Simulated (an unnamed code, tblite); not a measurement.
Isomers of Be2Br2⁺ (doublet), found by a short tight-binding search and relaxed with PBE-D4/def2-TZVP in the unnamed code.

The xTB rows come from tblite. Correlated methods freeze 18 core orbitals; core or outer-core shells of Br are correlated, in sets that lack core-valence functions.

Other spin states were run for one of them alone.

A:

Cartesian coordinates in Å:
```
Be 0.0173 0.6411 -0.6003
Be -0.0599 -1.7303 1.6149
Br 1.3905 1.8337 -1.1766
Br -1.3479 -0.7445 0.1620
```

B:

```
atom    x (Å)    y (Å)    z (Å)
 Be1  -0.2897   0.7240  -0.9914
 Be2   0.2864  -0.7417   0.9791
 Br3   0.7342  -1.8370   2.4698
 Br4  -0.7309   1.8547  -2.4575
```

Q: Estimate which lies lowest at each level, and how far above it the others are (kJ/mol).

A: 
```tsv
level	A	B
GFN1-xTB	0.0	30.4
GFN2-xTB	13.8	0.0
HF/def2-TZVPP	0.0	69.0
PBE-D4/def2-TZVP	0.0	59.3
BLYP-D4/def2-TZVP	0.0	58.1
r2SCAN-D4/def2-TZVP	0.0	62.2
PBE0-D4/def2-TZVP	0.0	65.7
CAM-B3LYP-D4/def2-TZVP	0.0	67.0
MP2/def2-TZVPP	0.0	67.9
CCSD/def2-TZVPP	0.0	65.9
CCSD(T)/def2-TZVPP	0.0	63.8
```
Point groups (tolerance 0.1 Å): A Cs, B D∞h. Lower isomers may exist.

Timing: 16 timed runs behind this (inputs of 4 atoms) took up to 1.9 min of wall time each (median 6.1 s), on 1 to 4 threads of Intel Xeon at 2.5 GHz. The hosts were shared, and the unnamed code was a development build.
